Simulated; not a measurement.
Lr14+, configuration [Hg] 5f8 6p1. Calculated with a radial shooting solver on a logarithmic mesh with Libxc functionals: non-relativistic Kohn-Sham, PBE, spin-polarised, spherical densities, point nucleus; open shells are filled with parallel spins first (spin-orbit coupling, left out, can overturn this in heavy ions); relativity is left out, which matters for an element this heavy.

Normalised radial functions P(r) = r R(r), r in bohr:

r           5f up
0.002031   0.0000
0.002709   0.0000
0.003585   0.0000
0.004781   0.0000
0.006377   0.0001
0.008437   0.0001
0.01125    0.0004
0.01489    0.0012
0.01986    0.0035
0.02649    0.0093
0.03505    0.0234
0.04674    0.0563
0.06234    0.1251
0.08249    0.2458
0.11       0.4310
0.1456     0.6265
0.1942     0.7169
0.259      0.5226
0.3426    -0.0071
0.457     -0.7183
0.6046    -1.2028
0.8064    -1.2120
1.076     -0.8224
1.423     -0.3778
1.898     -0.1011
2.532     -0.0135
3.35      -0.0008

5f up: eigenvalue -275.23 eV, 1 radial node at r = 0.342 bohr, <r> = 0.786 bohr, 90 % of the charge inside 1.16 bohr.

Cost: the run behind this took 0.24 s (wall time) on one thread (processor not recorded).
